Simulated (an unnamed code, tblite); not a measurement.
Forces on In(NMe3)H3 (C₃H₁₂InN) at its PBE0-D4/def2-SVP geometry. The state is a singlet with charge 0.

In the def2 sets In takes a core potential; there is no spin–orbit coupling. The xTB rows come from tblite. Another isomer (singlet) lies 1.14 eV lower at PBE0-D4/def2-TZVP; other spin states weren't run for this one.

GFN1-xTB (tblite), largest force 0.84 eV/Å:

```xyz
17
positions Å, forces eV/Å
C    -1.158    0.516    0.879   -0.445    0.414    0.579
C     1.032   -0.464    1.049    0.523   -0.022    0.656
C     0.627    1.309   -0.524    0.347    0.763   -0.041
In   -0.541   -1.470   -1.518   -0.171   -0.464   -0.479
N     0.056    0.151    0.156   -0.209   -0.568   -0.587
H    -0.950    1.265    1.668   -0.045   -0.221   -0.235
H    -1.594   -0.378    1.346    0.181    0.242   -0.120
H    -1.895    0.934    0.180    0.258   -0.093    0.174
H     0.596   -1.360    1.514    0.074    0.289   -0.130
H     1.918   -0.770    0.476   -0.261    0.139    0.136
H     1.346    0.235    1.848   -0.102   -0.193   -0.241
H     1.512    1.002   -1.099   -0.241    0.052    0.211
H    -0.110    1.730   -1.223    0.172   -0.131    0.244
H     0.925    2.095    0.197   -0.093   -0.240   -0.199
H    -1.627   -0.434   -2.408    0.205   -0.216    0.159
H    -1.213   -2.644   -0.415    0.126    0.213   -0.229
H     1.076   -1.717   -2.127   -0.319    0.035    0.103
```

GFN2-xTB (tblite), largest force 0.43 eV/Å:

```
C 0.060 0.127 0.125
C 0.036 0.136 0.126
C 0.043 0.116 0.141
In 0.106 0.287 0.297
N -0.075 -0.205 -0.212
H -0.050 -0.179 -0.188
H 0.149 0.179 -0.164
H 0.221 -0.138 0.114
H 0.054 0.220 -0.173
H -0.262 0.079 0.079
H -0.074 -0.167 -0.191
H -0.245 0.001 0.145
H 0.145 -0.171 0.176
H -0.072 -0.187 -0.172
H 0.202 -0.275 0.125
H 0.119 0.184 -0.290
H -0.357 -0.007 0.064
```

PBE-D4/def2-TZVP (unnamed code), largest force 0.40 eV/Å:

```
C -0.337 0.092 0.191
C 0.265 -0.177 0.237
C 0.154 0.310 -0.195
In -0.026 -0.072 -0.074
N -0.077 -0.209 -0.216
H 0.012 0.000 -0.003
H 0.024 0.023 -0.014
H 0.032 -0.009 0.014
H 0.002 0.032 -0.015
H -0.030 0.017 0.010
H -0.007 0.009 -0.004
H -0.025 0.000 0.025
H 0.014 -0.018 0.027
H -0.003 -0.006 0.009
H -0.024 0.029 -0.014
H -0.012 -0.023 0.031
H 0.039 0.001 -0.010
```

Wall-clock times with 17 atoms in the input: PBE-D4/def2-TZVP single point in the unnamed code, 3.3 s on 4 threads on Arm Neoverse V2. The hosts were shared with other jobs. The unnamed code was a development build.
